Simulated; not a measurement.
Results of a calculation; reference values are marked as such.
The nobelium ion No2+, 100 electrons, occupied as [Xe] 4f14 5d10 5f14 6s1.5 6p6 6d0.5 (fractional occupations, a model configuration).

Level of theory: scalar-relativistic Kohn-Sham, SCAN, spin-unpolarised, spherical densities, finite nucleus; meta-GGA in the generalised Kohn-Sham scheme; Fermi nuclear charge, rms radius 5.9 fm (estimated from 0.836 A^(1/3) + 0.57 fm) (a radial shooting solver on a logarithmic mesh with Libxc functionals).

Energy parts (eV):
part                       energy
total                  -994443.12
kinetic                1228994.17
electron-nucleus      -2571034.95
Hartree                 363175.65
exchange-correlation    -15577.99

Orbitals (lengths in bohr, moments of r in powers of bohr; <r^-3> diverges for s and p1/2):
\begin{tabular}{lrrrrr}
orbital & occ. & eigenvalue (eV) & <r^2> & <r^4> & <r^-3> \\ \hline
1s & 2 & -150107.0 & 0.0001927 & 1.106e-07 & - \\
2s & 2 & -29300.23 & 0.002835 & 0.00001430 & - \\
2p & 6 & -23322.21 & 0.002706 & 0.00001474 & 74780 \\
3s & 2 & -7660.532 & 0.01822 & 0.0005028 & - \\
3p & 6 & -6034.266 & 0.02050 & 0.0006587 & 18920 \\
3d & 10 & -4840.503 & 0.01729 & 0.0005192 & 1884 \\
4s & 2 & -2082.802 & 0.08233 & 0.009655 & - \\
4p & 6 & -1552.815 & 0.09917 & 0.01425 & 5252 \\
4d & 10 & -1095.639 & 0.1073 & 0.01750 & 486.8 \\
4f & 14 & -640.6226 & 0.1006 & 0.01742 & 112.6 \\
5s & 2 & -494.8443 & 0.3338 & 0.1550 & - \\
5p & 6 & -324.6875 & 0.4322 & 0.2645 & 1366 \\
5d & 10 & -166.3415 & 0.5793 & 0.5032 & 107.8 \\
5f & 14 & -23.2465 & 1.310 & 3.737 & 13.43 \\
6s & 1.5 & -80.5817 & 1.639 & 3.893 & - \\
6p & 6 & -42.7112 & 2.692 & 10.94 & 191.8 \\
6d & 0.5 & -13.7483 & 7.224 & 90.28 & 6.301 \\
\end{tabular}

The highest occupied level is 6d at -13.748 eV. Summed over all electrons, <r^2> = 53.21 bohr^2, which gives a Langevin (diamagnetic) susceptibility term of -42.1 x 10^-6 cm^3/mol.

Empty levels of this run are not shown, since the potential may be unsettled where no density lies.

Run time: the calculation behind this took 0.18 s of wall time on one thread of Intel Xeon Platinum 8488C. The host was shared, so the time is rough.
